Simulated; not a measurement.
Reactions of ClLi (`[Li][Cl]`).

Isolated molecules relaxed with PBE0-D4/def2-TZVP; ΔE leaves out vibrations. CCSD(T)/CBS adds triple-zeta CCSD(T) − MP2 to the extrapolated MP2 energy (def2 sets, frozen cores). This one scheme is used for every species. For Li outer-core shells are correlated without core-valence functions, which leaves a few kJ/mol of doubt a bond. Each species was taken in one conformer, which may not be the lowest.

**Question.** Order these by ΔE at CCSD(T)/CBS, lowest first. (Best estimate.)
A. `[Li][Cl]` + `[Li][O]C` → `[Li][O][Li]` + `CCl`
B. `[Li][Cl]` + `O=C/C=C\O` → `[Li-]1[O]C=CC=[O+]1` + HCl
C. `[Li][Cl]` + CH₃SH → `[Li][S]C` + HCl
D. `[Li][Cl]` + H₂ → `[LiH]` + HCl

**Answer.** B (-45.0 kJ/mol), C (+109.8 kJ/mol), A (+155.6 kJ/mol), D (+239.2 kJ/mol).

Largest T1 diagnostic: 0.021, for `[Li][O][Li]`.

Wall-clock times of runs on species here: PBE0-D4/def2-TZVP vibrational analysis (11 runs), 0.15 s to 3.9 min each. They ran on 2 to 4 threads of AMD EPYC 7R13 or Intel Xeon 6975P-C (where recorded). Some shared hosts; development build.
